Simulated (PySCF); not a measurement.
HBN, charge -1, singlet, geometry from GFN2-xTB of the parent state (a state made from the parent by changing its charge) (in this run its highest filled SCF level lies above zero, so its values depend strongly on the basis, on diffuse functions most of all); BLYP/6-31G in PySCF.

PySCF was given this input:
```python
from pyscf import gto, scf, dft

mol = gto.Mole()
mol.atom = '''
    B    -0.00000000   -0.00000000   -0.57858715
    N     0.00000000    0.00000000    0.65947657
    H    -0.00000000   -0.00000000   -1.72340024
'''
mol.basis = '6-31g'
mol.charge = -1
mol.verbose = 4
mol.build()

mf = dft.RKS(mol)
mf.xc = 'blyp'
mf.kernel()
```

It wrote (shortened):

```
PySCF version 2.14.0

[INPUT] verbose = 4
[INPUT] num. atoms = 3
[INPUT] num. electrons = 14
[INPUT] charge = -1
[INPUT] spin (= nelec alpha-beta = 2S) = 0
[INPUT] symmetry False subgroup None
[INPUT] Mole.unit = angstrom
[INPUT] Symbol           X                Y                Z      unit          X                Y                Z       unit  Magmom
[INPUT]  1 B      0.000000000000   0.000000000000  -0.578587150000 AA    0.000000000000   0.000000000000  -1.093371252693 Bohr   0.0
[INPUT]  2 N      0.000000000000   0.000000000000   0.659476570000 AA    0.000000000000   0.000000000000   1.246230102868 Bohr   0.0
[INPUT]  3 H      0.000000000000   0.000000000000  -1.723400240000 AA    0.000000000000   0.000000000000  -3.256754456610 Bohr   0.0

nuclear repulsion = 18.8255328587034
number of shells = 12
number of NR pGTOs = 48
number of NR cGTOs = 20
basis = 6-31g
ecp = {}

******** <class 'pyscf.dft.rks.RKS'> ********
method = RKS
initial guess = minao
damping factor = 0
level_shift factor = 0
DIIS = <class 'pyscf.scf.diis.CDIIS'>
diis_start_cycle = 1
diis_space = 8
diis_damp = 0
SCF conv_tol = 1e-09
SCF conv_tol_grad = None
SCF max_cycles = 50
direct_scf = True
direct_scf_tol = 1e-13
XC library pyscf.dft.libxc version 7.1.2
    S. Lehtola, C. Steigemann, M. J. T. Oliveira, and M. A. L. Marques,  SoftwareX 7, 1–5 (2018)
XC functionals = blyp
    A. D. Becke,  Phys. Rev. A 38, 3098 (1988)
    C. Lee, W. Yang, and R. G. Parr,  Phys. Rev. B 37, 785 (1988)
    B. Miehlich, A. Savin, H. Stoll, and H. Preuss,  Chem. Phys. Lett. 157, 200 (1989)
radial grids:
    Treutler-Ahlrichs [JCP 102, 346 (1995); DOI:10.1063/1.469408] (M4) radial grids

becke partition: Becke, JCP 88, 2547 (1988); DOI:10.1063/1.454033
pruning grids: <function nwchem_prune>
grids dens level: 3
symmetrized grids: False
atomic radii adjust function: <function treutler_atomic_radii_adjust>
small_rho_cutoff = 0
Set gradient conv threshold to 3.16228e-05
Initial guess from minao.
tot grids = 37760
init E= -80.1364713091682
  HOMO = -0.328803099451538  LUMO = -0.0331448236364895  gap/eV = 8.04527
cycle= 1 E= -79.9548761066914  delta_E= 0.182  |g|= 0.783  |ddm|= 1.93
  HOMO = 0.289611943642879  LUMO = 0.380731127378716  gap/eV = 2.47948
cycle= 2 E= -78.309323943218  delta_E= 1.65  |g|= 2.28  |ddm|= 8.79
  HOMO = 0.0849262550018548  LUMO = 0.335818536035959  gap/eV = 6.82713
cycle= 3 E= -80.1005245878239  delta_E= -1.79  |g|= 0.251  |ddm|= 8.36
  HOMO = 0.0529739513527809  LUMO = 0.29927976670442  gap/eV = 6.70232
cycle= 4 E= -80.1175106003718  delta_E= -0.017  |g|= 0.136  |ddm|= 0.433
  HOMO = 0.0712376089001916  LUMO = 0.313367387631912  gap/eV = 6.58869
cycle= 5 E= -80.123107693081  delta_E= -0.0056  |g|= 0.0185  |ddm|= 0.153
  HOMO = 0.0697402340492043  LUMO = 0.312821711763527  gap/eV = 6.61458
cycle= 6 E= -80.1232313120933  delta_E= -0.000124  |g|= 0.00396  |ddm|= 0.0279
  HOMO = 0.0696228020710635  LUMO = 0.312760508790757  gap/eV = 6.61611
cycle= 7 E= -80.1232354983644  delta_E= -4.19e-06  |g|= 0.000588  |ddm|= 0.00312
  HOMO = 0.0696098473935159  LUMO = 0.312755313817542  gap/eV = 6.61633
cycle= 8 E= -80.123235582131  delta_E= -8.38e-08  |g|= 0.000125  |ddm|= 0.000414
  HOMO = 0.0696012602680297  LUMO = 0.31275052822962  gap/eV = 6.61643
cycle= 9 E= -80.1232355862966  delta_E= -4.17e-09  |g|= 6.99e-07  |ddm|= 0.00012
  HOMO = 0.0696011609387489  LUMO = 0.312750436950413  gap/eV = 6.61643
cycle= 10 E= -80.1232355862968  delta_E= -1.71e-13  |g|= 6.31e-08  |ddm|= 1.25e-06
  HOMO = 0.0696011689475006  LUMO = 0.312750440017489  gap/eV = 6.61643
Extra cycle  E= -80.1232355862968  delta_E= 2.84e-14  |g|= 2.34e-07  |ddm|= 2.35e-07
converged SCF energy = -80.1232355862968
```
